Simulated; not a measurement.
The gradient vanishes at this geometry of AlBr2.

```xyz
3

Al     1.1314     0.4541     0.4364
Br    -0.6848     0.9509    -1.1353
Br    -0.4466    -1.4051     0.6987
```
Charge 0, spin multiplicity 4.

Question: Is this stationary point a minimum or a saddle point for B3LYP (VWN5)/def2-TZVP, unrestricted? Give the evidence from the Hessian.

Answer: Minimum. Harmonic wavenumbers (cm⁻¹): 124, 229, 322. At this level the state lies 100.9 kcal/mol above the end found at multiplicity 2. At this point <S²> = 3.75.
